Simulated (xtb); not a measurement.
C3H12GaN, charge +1, doublet, from a rough starting geometry (GFN-xTB shapes and energies of metal compounds can be far from the true ones) (a state made from the parent by changing its charge; the spin is typed, not shown lowest); xtb with GFN2-xTB.

Input for xtb:
```
$ xtb mol.xyz --gfn 2 --chrg 1 --uhf 1 --opt vtight --json

# file mol.xyz
17

Ga    -0.28398184     0.08016361     0.23639612
C      0.07554824     2.16076473    -0.11440531
H      0.85761387     2.30530758    -0.69962121
H      0.30282907     2.62715176     0.86079854
H     -0.79886471     2.61218725    -0.53856971
C      0.43707546    -0.72447418     1.93118011
H      0.90122892    -0.00071034     2.56397678
H      1.09987528    -1.51088004     1.77568433
H     -0.36571568    -1.12768866     2.51068983
C     -1.85308702    -0.78201484    -0.68754852
H     -2.61597953    -0.08250791    -1.04698378
H     -2.29208038    -1.41191620    -0.06850469
H     -1.50455853    -1.27181411    -1.64503484
N      1.39272421    -0.62286830    -1.13095266
H      1.46333334    -1.62456106    -0.98501477
H      2.22426775    -0.23220414    -0.93373982
H      1.16150554    -0.44751094    -2.08841646
```

**Question.** What does xtb print? Leave out banner, timings and long lists.

**Answer.** 
```
   ID    Z sym.   atoms
    1   31 Ga     1
    2    6 C      2, 6, 10
    3    1 H      3-5, 7-9, 11-13, 15-17
    4    7 N      14

           -------------------------------------------------
          |                Calculation Setup                |
           -------------------------------------------------

           -------------------------------------------------
          |                 G F N 2 - x T B                 |
           -------------------------------------------------

          ...................................................
          :                      SETUP                      :
          :.................................................:
          :  # basis functions                  38          :
          :  # atomic orbitals                  37          :
          :  # shells                           23          :
          :  # electrons                        31          :
          :  max. iterations                   250          :
          :  Hamiltonian                  GFN2-xTB          :
          :  restarted?                      false          :
          :  GBSA solvation                  false          :
          :  PC potential                    false          :
          :  electronic temp.          300.0000000     K    :
          :  accuracy                    1.0000000          :
          :  -> integral cutoff          0.2500000E+02      :
          :  -> integral neglect         0.1000000E-07      :
          :  -> SCF convergence          0.1000000E-05 Eh   :
          :  -> wf. convergence          0.1000000E-03 e    :
          :  Broyden damping             0.4000000          :
          :  net charge                          1          :
          :  unpaired electrons                  1          :
          ...................................................

 iter      E             dE          RMSdq      gap      omega  full diag
   1    -16.0673915 -0.160674E+02  0.474E+00    5.75       0.0  T
   2    -16.3491264 -0.281735E+00  0.702E+00    5.62       1.0  T
   3    -16.3788757 -0.297494E-01  0.558E+00    5.79       1.0  T
   4    -16.2891536  0.897222E-01  0.554E+00    5.23       1.0  T
   5    -16.3319135 -0.427599E-01  0.395E+00    5.36       1.0  T
   6    -16.3761301 -0.442167E-01  0.213E+00    5.64       1.0  T
   7    -16.3990919 -0.229618E-01  0.124E+00    5.90       1.0  T
   8    -16.4017859 -0.269402E-02  0.120E+00    5.92       1.0  T
[...]
 * total energy  :   -16.1628522 Eh     change       -0.2105927E-06 Eh
 * total energy  :   -16.1628524 Eh     change       -0.1602814E-06 Eh
 * total energy  :   -16.1628526 Eh     change       -0.1766602E-06 Eh
 * total energy  :   -16.1628528 Eh     change       -0.2091747E-06 Eh
 * total energy  :   -16.1628530 Eh     change       -0.2220311E-06 Eh
 * total energy  :   -16.1628532 Eh     change       -0.2263459E-06 Eh
 * total energy  :   -16.1628535 Eh     change       -0.2685553E-06 Eh
 * total energy  :   -16.1628539 Eh     change       -0.3514961E-06 Eh
 * total energy  :   -16.1628542 Eh     change       -0.3753727E-06 Eh
 * total energy  :   -16.1628545 Eh     change       -0.2899741E-06 Eh
 * total energy  :   -16.1628547 Eh     change       -0.1522137E-06 Eh
 * total energy  :   -16.1628547 Eh     change       -0.2483398E-07 Eh
   *** GEOMETRY OPTIMIZATION CONVERGED AFTER 68 ITERATIONS ***
         :: total energy             -16.162854694661 Eh    ::
[...]

Wiberg/Mayer (AO) data.
largest (>0.10) Wiberg bond orders for each atom

 ---------------------------------------------------------------------------
     #   Z sym  total        # sym  WBO       # sym  WBO       # sym  WBO
 ---------------------------------------------------------------------------
     1  31 Ga   3.244 --     2 C    0.737    10 C    0.723     6 C    0.723
                            14 N    0.514
     2   6 C    3.668 --     4 H    0.927     5 H    0.923     3 H    0.923
                             1 Ga   0.737
     3   1 H    0.982 --     2 C    0.923
     4   1 H    0.984 --     2 C    0.927
     5   1 H    0.982 --     2 C    0.923
     6   6 C    3.654 --     9 H    0.928     7 H    0.924     8 H    0.924
                             1 Ga   0.723
     7   1 H    0.982 --     6 C    0.924
     8   1 H    0.982 --     6 C    0.924
     9   1 H    0.984 --     6 C    0.928
    10   6 C    3.655 --    11 H    0.928    13 H    0.924    12 H    0.924
                             1 Ga   0.723
    11   1 H    0.984 --    10 C    0.928
    12   1 H    0.982 --    10 C    0.924
    13   1 H    0.982 --    10 C    0.924
    14   7 N    3.384 --    15 H    0.923    16 H    0.923    17 H    0.923
                             1 Ga   0.514
    15   1 H    0.947 --    14 N    0.923
    16   1 H    0.947 --    14 N    0.923
    17   1 H    0.947 --    14 N    0.923
 ---------------------------------------------------------------------------

Topologies differ in total number of bonds
Writing topology from bond orders to xtbtopo.mol

molecular dipole:
                 x           y           z       tot (Debye)
 q only:        0.772      -0.379      -0.629
   full:        0.951      -0.462      -0.778       3.337
molecular quadrupole (traceless):
                xx          xy          yy          xz          yz          zz
 q only:        0.976      -1.181      -1.095      -2.304       0.979       0.119
  q+dip:        1.271      -1.569      -1.416      -3.015       1.301       0.145
   full:        1.738      -2.168      -2.003      -3.940       1.800       0.266

optimized geometry written to: xtbopt.xyz

           -------------------------------------------------
          | TOTAL ENERGY              -16.162854694661 Eh   |
          | GRADIENT NORM               0.000013964705 Eh/α |
          | HOMO-LUMO GAP               5.935355286469 eV   |
           -------------------------------------------------

normal termination of xtb
```
